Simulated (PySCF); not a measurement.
The aim was a calculation of C$_{2}$H$_{7}$N$_{2}$, doublet, geometry from GFN2-xTB with PySCF with CCSD/3-21G.

PySCF was given this input:
```python
from pyscf import gto, scf, cc

mol = gto.M(
    atom='''
N     1.63046348   -0.22431248    0.11439364
C     0.61929762    0.66088393   -0.24329691
C    -0.71097345    0.12750695   -0.60373663
N    -1.35785510   -0.49111007    0.57458186
H     1.27832165   -1.14852527    0.32697143
H     2.27941290    0.11582166    0.81118175
H     0.79304946    1.71005148   -0.09875929
H    -1.31965871    0.92999604   -1.04701701
H    -0.61581641   -0.67933913   -1.34207072
H    -1.50666301    0.21378404    1.29084288
H    -2.26684945   -0.86417632    0.31822384
''',
    basis='3-21g',
    spin=1,
    verbose=3,
)

mf = scf.UHF(mol)
mf.max_cycle = 2
mf.kernel()

mycc = cc.CCSD(mf)
mycc.kernel()
print('E(CCSD) = %.10f' % mycc.e_tot)
mf.analyze()
```

It wrote (shortened):

```
MO #11  energy= -0.618753904905662 | -0.604338620343051 occ= 1 | 1
MO #12  energy= -0.585230648422108 | -0.570337335375386 occ= 1 | 1
MO #13  energy= -0.556542238599319 | -0.539540515736763 occ= 1 | 1
MO #14  energy= -0.51389632279867  | -0.499457111591429 occ= 1 | 1
MO #15  energy= -0.490887480833157 | -0.405826452821571 occ= 1 | 1
MO #16  energy= -0.359350949002793 | -0.355192659043893 occ= 1 | 1
MO #17  energy= -0.253321590574049 | 0.158878386622091  occ= 1 | 0
MO #18  energy= 0.250753932600764  | 0.258270110340328  occ= 0 | 0
MO #19  energy= 0.286960414940353  | 0.302262802702105  occ= 0 | 0
MO #20  energy= 0.300181987144958  | 0.308359162712304  occ= 0 | 0
MO #21  energy= 0.321683903760553  | 0.327923887181903  occ= 0 | 0
MO #22  energy= 0.351645116119764  | 0.359888222363304  occ= 0 | 0
MO #23  energy= 0.356263847998264  | 0.366477770126525  occ= 0 | 0
MO #24  energy= 0.370436639426859  | 0.381093180133866  occ= 0 | 0
MO #25  energy= 0.455146814658277  | 0.474524216933151  occ= 0 | 0

To work with the spin densities directly, `use mulliken_meta_spin()` only printing them here.

 ** Mulliken spin pop alpha/beta on meta-lowdin orthogonal AOs **
 ** Mulliken Spin Density (per atom)  **
spin density of  0 N =      0.18869
spin density of  1 C =      0.75845
spin density of  2 C =     -0.03019
spin density of  3 N =      0.05120
spin density of  4 H =      0.00302
spin density of  5 H =      0.00689
spin density of  6 H =     -0.01481
spin density of  7 H =     -0.00051
spin density of  8 H =      0.02587
spin density of  9 H =      0.00134
spin density of  10 H =      0.01005
 ** Mulliken pop alpha/beta on meta-lowdin orthogonal AOs **
 ** Mulliken atomic charges   ( Nelec_alpha | Nelec_beta ) **
charge of  0N =     -0.39500  (     3.79185      3.60316 )
charge of  1C =     -0.11537  (     3.43691      2.67846 )
charge of  2C =     -0.08927  (     3.02954      3.05973 )
charge of  3N =     -0.45329  (     3.75224      3.70105 )
charge of  4H =      0.22196  (     0.39053      0.38751 )
charge of  5H =      0.21548  (     0.39570      0.38881 )
charge of  6H =      0.09814  (     0.44353      0.45833 )
charge of  7H =      0.07727  (     0.46111      0.46162 )
charge of  8H =      0.09554  (     0.46516      0.43929 )
charge of  9H =      0.17233  (     0.41450      0.41317 )
charge of  10H =      0.17220  (     0.41892      0.40888 )
Dipole moment(X, Y, Z, Debye): -0.98211,  0.73976,  1.14409
```

Q: What went wrong, and how is it mended?

A: The correlated step ran on an unconverged SCF. The run doesn't converge: `SCF not converged.`. Mend: converge the SCF first.
```diff
 mf = scf.UHF(mol)
-mf.max_cycle = 2
 mf.kernel()
```
The mended run converges to -188.01561 Eh.
